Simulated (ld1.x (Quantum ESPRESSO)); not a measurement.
## Pseudopotential generation for Am (Z = 95): TM semilocal, LDA (PZ), scalar-relativistic.

- Element: americium
- Generator: ld1.x (Quantum ESPRESSO) 7.5
- Type: norm-conserving Troullier–Martins (semilocal form)
- Functional: LDA (PZ)
- Relativity: scalar-relativistic
- Frozen core: [Xe] 4f14 5d10 5f6
- Valence charge: 11
- Reference configuration: 6s2 6p6 6d1 7s0.5 7p0 (charge +1.5)
- Partial waves: 6s (bound): rc 1.35 bohr; 6d (bound): rc 2.45 bohr; 6p (bound): rc 2.25 bohr
- Local potential: the p channel
- Core correction: none

Occupied shells without a wave of their own: 7s. They enter only through the test configuration that unscreens the potential.

All-electron outer shells of the reference configuration (LDA (PZ), scalar-relativistic, ld1.x):

```json
{"shell": "6s", "level (eV)": "-64.29", "outermost node (bohr)": "0.73", "outermost maximum (bohr)": "1.26"}
{"shell": "6p", "level (eV)": "-35.47", "outermost node (bohr)": "0.83", "outermost maximum (bohr)": "1.50"}
{"shell": "5f", "level (eV)": "-16.11", "outermost node (bohr)": "0.41", "outermost maximum (bohr)": "0.95"}
{"shell": "7s", "level (eV)": "-12.95", "outermost node (bohr)": "1.63", "outermost maximum (bohr)": "3.07"}
{"shell": "6d", "level (eV)": "-11.36", "outermost node (bohr)": "1.00", "outermost maximum (bohr)": "2.19"}
{"shell": "7p", "level (eV)": "-8.02", "outermost node (bohr)": "2.05", "outermost maximum (bohr)": "4.04"}
```

**Question.** Estimate the cutoffs (Ry, on a coarse ladder) from which the occupation-weighted sum of valence levels, in a spherical-Bessel basis at the reference potential, stays within 10 and 1 mRy of its value at 400 Ry.

**Answer.** 60 Ry and 110 Ry.

**Question.** Which valence shell sets the plane-wave cutoff?

**Answer.** 6s: its level needs 100 Ry to come within 1 mRy, against 60 Ry for 7s.

**Question.** Tests: 6s2 6p6 6d1 7s2 7p0; 6s2 6p6 6d1 7s1 7p0; 6s2 6p6 6d1 7s0 7p0; 6s2 6p6 6d1 7s1.5 7p0; 6s2 6p6 6d0 7s2 7p0; 6s2 6p6 6d2 7s1 7p0; 6s2 6p6 6d1.5 7s1.5 7p0. Which has the largest error in its energy relative to the reference configuration, and how large is it?

**Answer.** 6s2 6p6 6d0 7s2 7p0, with +176 meV (all-electron minus pseudo) on -7.53 eV.

Time and hardware: the run behind this took 2.8 s on one thread (processor not recorded).
